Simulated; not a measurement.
Species: Br IV. Configuration: [Ar] 3d10 4s1.75 4p2.25 (fractional occupations, a model configuration). Calculated with a radial shooting solver on a logarithmic mesh with Libxc functionals: scalar-relativistic Kohn-Sham, PBE, spin-polarised, spherical densities, finite nucleus; open shells are filled with parallel spins first; Fermi nuclear charge, rms radius 4.1629 fm.

Local quantities along the radius. ELF = 1/(1 + alpha^2) is the electron localisation function; alpha = (tau - tau_W)/tau_unif compares the Pauli kinetic energy density with that of the uniform gas (summed over spins). tau is taken from the large components.

```
   r/bohr * ELF (the largest magnitude, 1, reaches the edge; | marks zero)
 0.003179 |                                                      *
  0.00414 |                                                      *
  0.00539 |                                                      *
 0.007019 |                                                      *
  0.00914 |                                                      *
   0.0119 |                                                      *
   0.0155 |                                                      *
  0.02018 |                                                     *
  0.02607 |                                                    *
  0.03394 |                                                *
   0.0442 |                                 *
  0.05755 |                  *
  0.07494 |                 *
  0.09758 |                              *
   0.1271 |                                         *
   0.1654 |                                         *
   0.2154 |                        *
   0.2805 |             *
   0.3653 |                           *
   0.4756 |                                         *
   0.6193 |                                        *
   0.8064 |                          *
     1.05 |           *
    1.367 |                       *
     1.78 |                                          *
    2.318 |                                        *
    3.019 |                  *
    3.931 | *
    5.119 *
```

On this mesh the ELF has minima near r = 0.066, 0.28, 1.1 bohr, which separate the shells, and maxima near 0.15 (0.79), 0.54 (0.78), 2.0 (0.80).

The run behind this needed 0.24 s on one thread (processor not recorded).
